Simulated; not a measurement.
Zn II, configuration [Ar] 3d9.75 4s1 4p0.25 (fractional occupations, a model configuration).

All-electron calculation, scalar-relativistic Kohn-Sham, BLYP, spin-unpolarised, spherical densities, finite nucleus; Fermi nuclear charge, rms radius 3.9283 fm. Program: a radial shooting solver on a logarithmic mesh with Libxc functionals.

Energy parts (eV):
part                       energy
total                  -48869.035
kinetic                 49649.647
electron-nucleus      -117414.449
Hartree                 20843.303
exchange-correlation    -1947.536

Orbitals (lengths in bohr, moments of r in powers of bohr):
| orbital | occ. | eigenvalue (eV) | <1/r> |
|---|---|---|---|
| 1s | 2 | -9540.335 | 30.23 |
| 2s | 2 | -1170.489 | 6.585 |
| 2p | 6 | -1016.437 | 6.463 |
| 3s | 2 | -140.8919 | 2.091 |
| 3p | 6 | -95.1252 | 1.938 |
| 3d | 9.75 | -21.7042 | 1.535 |
| 4s | 1 | -14.8507 | 0.5513 |
| 4p | 0.25 | -8.3947 | 0.4175 |

The highest occupied level is 4p at -8.395 eV. The electron density at the nucleus is 2.535e+04 e/bohr^3 (large components only).

Cost: the run behind this needed 0.11 s (wall time) on one thread (processor not recorded).
